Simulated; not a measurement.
Input (CCSD(T)/aug-cc-pVDZ):

Input:
```yaml
crystal:
  periodic: [false, false, false]
  atoms:
    - {symbol: Ge, position_ang: [0.22730056, -0.19776560, -0.01407944]}
    - {symbol: F, position_ang: [0.78367187, 1.44501103, 0.01262969]}
    - {symbol: F, position_ang: [-0.84716950, -0.33099937, -1.36934336]}
    - {symbol: F, position_ang: [-0.74468214, -0.41084510, 1.40677390]}
basis:
  gaussian:
    orbitals: aug-cc-pVDZ
total_charge: -1
magnetization: {spin_polarized: false}
correlation: {method: ccsd_t, electrons: outside_noble_gas}
```

Output:

```
Functional definition: HF
integrals: 0.15 GiB planned
1037 factors; integrals over basis functions are off by at most 2.5e-4 eV
mean field: 0.48 GiB planned
mean field evaluation 1: about -64594.7995 eV, gradient 1.8e1 eV
mean field evaluation 2: about -64594.8716 eV, gradient 1.9e1 eV
mean field evaluation 4: about -64595.6520 eV, gradient 2.3e0 eV
mean field evaluation 8: about -64595.6751 eV, gradient 2.1e-1 eV
mean field evaluation 16: about -64595.4396 eV, gradient 8.1e0 eV
mean field -64595.67558343 eV, -2373.8472931696 hartree, gradient 7.5e-6 eV, S^2 0.000000; 0 other end points of the search recorded, 0 dependent functions left out
17 core orbitals not correlated
reference -64595.67558343 eV, -2373.8472931696 hartree; 13, 13 occupied and 75, 75 virtual orbitals, 1037 factors
second order -19.76733916 eV of doubles, -0.00000000 eV of singles
coupled cluster: 0.34 GiB planned
cycle   1  -19.33457181 eV  change    4.3e-1 eV  update   1.3e-1
cycle   2  -19.80929154 eV  change   -4.7e-1 eV  update   3.9e-2
cycle   3  -19.92612639 eV  change   -1.2e-1 eV  update   2.0e-2
cycle   4  -19.91620239 eV  change    9.9e-3 eV  update   4.8e-3
cycle   5  -19.90987773 eV  change    6.3e-3 eV  update   2.6e-3
cycle   6  -19.91156241 eV  change   -1.7e-3 eV  update   9.7e-4
cycle   7  -19.91193769 eV  change   -3.8e-4 eV  update   3.7e-4
cycle   8  -19.91169092 eV  change    2.5e-4 eV  update   1.3e-4
cycle   9  -19.91167986 eV  change    1.1e-5 eV  update   5.3e-5
cycle  10  -19.91173690 eV  change   -5.7e-5 eV  update   1.8e-5
cycle  11  -19.91172125 eV  change    1.6e-5 eV  update   6.9e-6
perturbative correction -0.52071323 eV, -0.0191358582 hartree
Total energy: -64616.10801791 eV, -2374.5981712871 hartree
```

This state (charge -1, singlet) is run at the relaxed geometry of the species with charge 0 and multiplicity 2.
